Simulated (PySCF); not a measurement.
The vertical singlet excitations below were computed for one of the candidates. Method used: TDDFT CAM-B3LYP/def2-SVPD, vertical, gas phase, core orbitals frozen in the response (PySCF). Geometries: GFN2-xTB, one conformer each.

```tsv
state	E (eV)	f	main configurations (H = HOMO, L = LUMO)
S1	5.49	0.0000	H-1→L (96%)
S2	5.65	0.321	H→L (94%)
S3	6.39	0.0007	H-3→L (64%), H-2→L (16%), H→L+1 (10%)
S4	6.54	0.0005	H→L+1 (67%), H-3→L (12%)
S5	7.12	0.0088	H-2→L (75%), H-3→L (19%)
S6	7.34	0.0060	H→L+2 (90%)
S7	7.37	0.063	H-4→L (67%), H-1→L+1 (12%)
S8	7.56	0.0000	H→L+7 (28%), H→L+3 (21%), H→L+1 (12%)
```

Problem. Which candidate is it?
A. `N#C[C@H]([SiH2][Si@H]([SiH3])F)F`
B. `CC#C[Si@@H](F)[C@@H](C)F`
C. `N#C/C([SiH3])=C(/CF)[SiH2]F`

Solution. C. Its S1, at 5.49 eV, is the lowest among the candidates; the nearest of the others has S1 at 5.77 eV. S1 is HOMO-1→LUMO (96%). Löwdin shares by element: HOMO carbon 58% or more, nitrogen 17% (atoms not listed hold the other 25%); LUMO carbon 62% or more, nitrogen 12% (atoms not listed hold the other 26%). At the same level the other candidates give, for their lowest levels:
- `N#C[C@@H](F)[SiH2][Si@@H](F)[SiH3]`: 5.85 eV (f 0.053); 6.32 eV (f 0.031); 6.54 eV (f 0.014); 6.89 eV (f 0.184); 7.14 eV (f 0.007); T1 5.09 eV; HOMO -9.88, LUMO -0.72 eV
- `CC#C[Si@@H](F)[C@@H](C)F`: 5.77 eV (f 0.001); 6.15 eV (f 0.003); 6.29 eV (f 0.001); 7.07 eV (f 0.026); 7.51 eV (f 0.006); T1 4.96 eV; HOMO -9.31, LUMO 0.48 eV

The values belong to the conformer `[N:1]#[C:2]/[C:3]([SiH3:4])=[C:5](/[CH2:6][F:7])[SiH2:8][F:9]`: C3–C5–C6–F7 0°, C3–C5–Si8–F9 180°.
Triplets come from the Tamm–Dancoff approximation.

Cost: 3 timed runs behind this (TDDFT CAM-B3LYP/def2-SVPD; inputs of 15 to 16 atoms) took 1.9 to 2.5 min of wall time each, on one thread of Arm Neoverse N1. The hosts were shared with other jobs, which can slow a run.
